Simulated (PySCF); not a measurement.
# Computed structure and properties of [Dy(H2O)]3+

System: [Dy(H2O)]3+ (singlet in the valence; each metal's 4f electrons, 9 of them, lie in its core potential, out of spins and levels); start: template (C2v). Method: PySCF 2.14.0, RKS PBE0, Dy lcecp-1-SVP with ECP55, O def2-SVP, H def2-SVP; non-relativistic Hamiltonian with scalar-relativistic core potentials where named; density fitting; no spin-orbit coupling.

Input of the relaxation:

```python
mol = gto.M(atom='''
Dy     0.00000     0.00000    -0.24882
O      0.00000     0.00000     2.19868
H      0.77000    -0.00000     2.78868
H     -0.77000     0.00000     2.78868''',
    basis={'Dy': 'lcecp-1-SVP', 'O': 'def2-SVP', 'H': 'def2-SVP'},
    ecp={'Dy': 'lcecp-1-SVP'},
    charge=3, spin=0)
mf = dft.RKS(mol, xc='PBE0')
mf.grids.atom_grid = (50, 194)  # f atoms: unpruned, at least (60, 302)
mf = mf.density_fit()  # fitting sets: Dy AutoAux, O def2-universal-JKFIT, H def2-universal-JKFIT
mf.conv_tol = 1e-08; mf.max_cycle = 55
mf.kernel(dm0)  # dm0: converged density of the start geometry
# quasi-Newton relaxation in Cartesian coordinates to a largest gradient under 0.00045 Eh/bohr, steps kept in the point group
```

Run from Python with OMP_NUM_THREADS=2; the lines above give its settings. Where DIIS fails, smearing, a level shift and second-order steps follow.
It took 6 s on 2 threads of Arm Neoverse V2 (shared host), from the converged density of the start.

Course of the relaxation:

| step | energy above end (eV) | largest force component within the symmetry (eV/Å) |
| --- | --- | --- |
| 0 | 0.3675 | 3.288 |
| 1 | 0.1715 | 1.645 |
| 2 | 0.0245 | 1.497 |
| 3 | 0.0045 | 0.275 |
| 4 | 0.0005 | 0.085 |
| 5 | 0.0000 | 0.005 |

Relaxed geometry (C2v):

```xyz
4

Dy    0.0000    0.0000   -0.0615
O     0.0000    0.0000    2.1093
H     0.7802    0.0000    2.7397
H    -0.7802    0.0000    2.7397
```

```
     contact      Å
Dy1–O2 (H2O)  2.171
```

On the finer grid (75, 302):

* HOMO: -28.27 eV
* LUMO: -20.71 eV
* Dipole about the centre of mass: 3.31 D
* Set of Mulliken populations of Dy1 outside the core potential: s 2.05, p 6.05, d 0.33, f 0.02
* D3(BJ) dispersion energy (not in the energies): -0.059 eV

```json
{"atom": "Dy1", "Mulliken (e)": "2.55", "Löwdin (e)": "2.44", "spin (e)": "0.00"}
{"atom": "O2", "Mulliken (e)": "-0.30", "Löwdin (e)": "0.06", "spin (e)": "0.00"}
{"atom": "H3", "Mulliken (e)": "0.38", "Löwdin (e)": "0.25", "spin (e)": "0.00"}
{"atom": "H4", "Mulliken (e)": "0.38", "Löwdin (e)": "0.25", "spin (e)": "0.00"}
```

The 4f levels lie in the core potential and are missing. Their spin isn't counted.

On the grid (50, 194), as all that follows. Harmonic modes: a minimum; lowest 473 cm⁻¹ (negative: unstable), highest 3395 cm⁻¹, zero-point energy 0.641 eV.

Taking off one H2O (charge 0, singlet; the rest: singlet) in vacuum, both parts rigid, costs 5.24 eV; the small basis without counterpoise inflates it. Parting with an electron moved from the ligand to the metal can be far cheaper, even downhill.

Rigid scan of H2O along the line from its metal:

(distance to O2 (Å), energy (eV)): (1.87, 0.961), (1.97, 0.365), (2.07, 0.078), (2.17, 0.000), (2.27, 0.058), (2.37, 0.203), (2.57, 0.627)

One start shape was tried, so this needn't be the lowest isomer.

An lcecp potential fixes the number of 4f electrons, so in runs with it no electron can move into or out of that shell.
